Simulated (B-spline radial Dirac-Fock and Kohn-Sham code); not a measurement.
## Photoelectron lines of Cf⁵⁺ at Cr Kα (5414.7 eV)

System: californium as Cf⁵⁺ in the configuration [Rn] 5f7.

Method: the independent-particle Dirac-Slater model, thresholds from Dirac-Fock. Computed with an atomic code on a B-spline grid. The asymmetry parameter β is from the dipole term alone. Kinetic energies are from the vacuum level. Open shells are spread statistically over j, without multiplet splitting.

The last column is dσ/dΩ = σ/(4π) · [1 + β P₂(cos θ)] at θ = 0° from the polarisation vector of linearly polarised light.

```csv
subshell,electrons,binding (eV),kinetic (eV),σ (kb),β,dσ/dΩ (kb/sr)
M3 (3p3/2),4,5203.4,211.3,55.8,0.57,6.97
M4 (3d3/2),4,4563.2,851.5,89.7,0.73,12.3
M5 (3d5/2),6,4326.4,1088.3,120,0.98,19.0
N1 (4s),2,1897.9,3516.8,5.01,1.67,1.06
N2 (4p1/2),2,1706.9,3707.8,6.45,1.64,1.35
N3 (4p3/2),4,1373.7,4041.0,15.9,1.61,3.29
N4 (4d3/2),4,1072.8,4341.9,16.4,1.38,3.11
N5 (4d5/2),6,1013.0,4401.7,22.0,1.37,4.14
N6 (4f5/2),6,614.9,4799.8,7.34,1.04,1.19
N7 (4f7/2),8,599.0,4815.7,8.96,1.01,1.43
O1 (5s),2,497.5,4917.2,1.51,1.70,0.324
O2 (5p1/2),2,417.8,4996.9,1.81,1.71,0.390
O3 (5p3/2),4,334.0,5080.7,4.09,1.68,0.871
O4 (5d3/2),4,214.2,5200.5,3.43,1.44,0.665
O5 (5d5/2),6,201.4,5213.3,4.52,1.40,0.863
O6 (5f5/2),3,73.50,5341.2,0.495,1.05,0.0808
O7 (5f7/2),4,71.60,5343.1,0.596,1.01,0.0954
P1 (6s),2,126.6,5288.1,0.346,1.70,0.0745
P2 (6p1/2),2,98.89,5315.8,0.367,1.73,0.0798
P3 (6p3/2),4,82.25,5332.4,0.782,1.70,0.168
```

Branching ratios of the spin-orbit partners (statistical value in brackets): 3d 1.34 (1.50), 4p 2.46 (2.00), 4d 1.34 (1.50), 4f 1.22 (1.33), 5p 2.26 (2.00), 5d 1.32 (1.50), 5f 1.20 (1.33), 6p 2.13 (2.00).
